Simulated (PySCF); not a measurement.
Isomers of [C5H6NO2S]-.

All values: wB97X-D/def2-SVPD (PySCF) at GFN2-xTB geometries, gas phase, one conformer each. Core orbitals are frozen in the response; Δα² is half the sum of the squared differences of the principal polarisabilities.

Task: Rank by polarisability anisotropy Δα, highest first.
A. `[CH3:1]/[N:2]=[CH:3]/[C:4](=[CH:5]\[S-:6])[C:7](=[O:8])[OH:9]` (charge -1) with N2–C3–C4–C5 180°, C3–C4–C7–O8 180°, C4–C7–O9–H 180°
B. `[CH3:1]/[N:2]=[CH:3]/[C:4](=[CH:5]/[S-:6])[C:7](=[O:8])[OH:9]` (charge -1) with N2–C3–C4–C5 0°, C3–C4–C7–O8 -2°, C4–C7–O9–H 180°
C. `[CH3:1]/[N:2]=[CH:3]\[C:4](=[CH:5]/[S-:6])[C:7](=[O:8])[OH:9]` (charge -1) with N2–C3–C4–C5 -146°, C3–C4–C7–O8 -165°, C4–C7–O9–H 178°
D. `[CH2:1]=[N:2]/[C:3](=[CH:4]/[C:5](=[O:6])[S-:7])[O:8][CH3:9]` (charge -1) with C1–N2–C3–C4 180°, C3–C4–C5–O6 58°, N2–C3–O8–C9 129°

Result: D (15.87 Å³), B (13.73 Å³), A (12.93 Å³), C (12.57 Å³).

Task: Rank by HOMO energy, lowest first.
A. `[CH3:1]/[N:2]=[CH:3]\[C:4](=[CH:5]/[S-:6])[C:7](=[O:8])[OH:9]` (charge -1) with N2–C3–C4–C5 -146°, C3–C4–C7–O8 -165°, C4–C7–O9–H 178°
B. `[CH3:1]/[N:2]=[CH:3]/[C:4](=[CH:5]\[S-:6])[C:7](=[O:8])[OH:9]` (charge -1) with N2–C3–C4–C5 180°, C3–C4–C7–O8 180°, C4–C7–O9–H 180°
C. `[CH2:1]=[N:2]/[C:3](=[CH:4]\[C:5](=[O:6])[S-:7])[O:8][CH3:9]` (charge -1) with C1–N2–C3–C4 -145°, C3–C4–C5–O6 -171°, N2–C3–O8–C9 170°
D. `[CH2:1]=[N:2]/[C:3](=[CH:4]/[C:5](=[O:6])[S-:7])[O:8][CH3:9]` (charge -1) with C1–N2–C3–C4 180°, C3–C4–C5–O6 58°, N2–C3–O8–C9 129°

Result: A (-3.40 eV), B (-3.28 eV), D (-3.02 eV), C (-2.22 eV).

All values together:

| SMILES | HOMO (eV) | LUMO (eV) | α (Å³) | Δα (Å³) |
| --- | --- | --- | --- | --- |
| C/N=C\C(=C/[S-])C(=O)O | -3.40 | 4.37 | 17.99 | 12.57 |
| C/N=C/C(=C\[S-])C(=O)O | -3.28 | 4.44 | 18.48 | 12.93 |
| C=N/C(=C/C(=O)[S-])OC | -3.02 | 3.69 | 19.39 | 15.87 |
| C/N=C/C(=C/[S-])C(=O)O | -3.13 | 4.45 | 18.77 | 13.73 |
| C=N/C(=C\C(=O)[S-])OC | -2.22 | 4.32 | 18.86 | 12.73 |

Conformers: `[CH3:1]/[N:2]=[CH:3]\[C:4](=[CH:5]/[S-:6])[C:7](=[O:8])[OH:9]` (charge -1) with N2–C3–C4–C5 -146°, C3–C4–C7–O8 -165°, C4–C7–O9–H 178°; `[CH3:1]/[N:2]=[CH:3]/[C:4](=[CH:5]\[S-:6])[C:7](=[O:8])[OH:9]` (charge -1) with N2–C3–C4–C5 180°, C3–C4–C7–O8 180°, C4–C7–O9–H 180°; `[CH2:1]=[N:2]/[C:3](=[CH:4]/[C:5](=[O:6])[S-:7])[O:8][CH3:9]` (charge -1) with C1–N2–C3–C4 180°, C3–C4–C5–O6 58°, N2–C3–O8–C9 129°; `[CH3:1]/[N:2]=[CH:3]/[C:4](=[CH:5]/[S-:6])[C:7](=[O:8])[OH:9]` (charge -1) with N2–C3–C4–C5 0°, C3–C4–C7–O8 -2°, C4–C7–O9–H 180°; `[CH2:1]=[N:2]/[C:3](=[CH:4]\[C:5](=[O:6])[S-:7])[O:8][CH3:9]` (charge -1) with C1–N2–C3–C4 -145°, C3–C4–C5–O6 -171°, N2–C3–O8–C9 170°.

Time and hardware: 5 timed runs behind this (TDDFT wB97X-D/def2-SVPD; inputs of 15 atoms) took 69 s to 1.8 min of wall time each (median 1.7 min), on one thread of Arm Neoverse N1 or Arm Neoverse V1. The hosts were shared with other jobs.
